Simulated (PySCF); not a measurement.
NMR parameters from quadrupole coupling constants

Compound: C4H4F4O2.
Cartesian coordinates in Å at the GFN2-xTB level; atoms count from 1:
```xyz
14
C4H4F4O2 angstrom
F      2.672   -0.133    0.280
C      1.667   -0.035   -0.670
O      1.085    1.187   -0.586
C      0.141    1.094    0.468
C     -0.237   -0.405    0.462
C     -1.631   -0.645   -0.132
F     -1.746   -0.170   -1.371
F     -2.566   -0.030    0.612
F     -1.951   -1.937   -0.164
O      0.724   -0.996   -0.394
H      2.141   -0.202   -1.641
H     -0.693    1.756    0.237
H      0.601    1.378    1.420
H     -0.208   -0.864    1.457
```

Computed at PBE0/pcSseg-1 (PySCF, non-relativistic):

| atom | environment | nucleus | spin I | Q (b) | CQ = χzz (MHz) | η |
| --- | --- | --- | --- | --- | --- | --- |
| O3 | cyclic ether oxygen | 17O | 5/2 | -0.0256 | 11.512 | 0.992 |
| O10 | cyclic ether oxygen | 17O | 5/2 | -0.0256 | -11.869 | 0.945 |

Q: Which field gradients stand behind these couplings (CQ in MHz = 234.96 × Q in b × Vzz in au)?

A: Vxx = −Vzz(1 − η)/2 and Vyy = −Vzz(1 + η)/2, in au:

```
atom  Vxx (au)  Vyy (au)  Vzz (au)  Vzz (10²¹ V/m²)
  O3     0.008     1.906    -1.914           -18.60
 O10    -0.055    -1.919     1.973            19.17
```

Q: Give the quadrupolar product PQ = |CQ|√(1 + η²/3), the quadrupolar frequency νQ = 3|CQ|/[2I(2I − 1)] and the Larmor frequency ν0 = |g| × 7.62259 MHz/T × B at 7.05 T, with g(17O) = −0.75752.

A: 
```csv
atom,PQ (MHz),νQ (MHz),ν0 (MHz),νQ/ν0
O3,13.27,1.727,40.71,0.042
O10,13.52,1.780,40.71,0.044
```

For O3: PQ = 11.51 × 1.1523, νQ = 11.51 × 0.1500, ν0 = 5.7742 MHz/T × 7.05 T.

Q: Second-order quadrupolar shift of the central transition's centre of gravity (half-integer spins, νQ < ν0/10) at 7.05 and 14.1 T.

A: From −(3/40)(PQ/ν0)²[I(I + 1) − 3/4]/[I(2I − 1)]², which goes as 1/B² (ppm):

```csv
site,7.05 T,14.1 T
17O at O3,-637,-159
17O at O10,-662,-165
```

Solvent, lattice and vibrations would change these gradients. Geometry: GFN2-xTB, one conformer, isolated molecule. GFN2-xTB bond lengths can be off by several hundredths of an ångström, more for odd bonds, and the gradients follow them. These gradients aren't converged with respect to the basis.

The run behind these numbers computed NMR shieldings as well. On an Arm Neoverse N1 with one thread, shared host, this took 50 s of wall time and 0.83 GiB of memory at its peak.
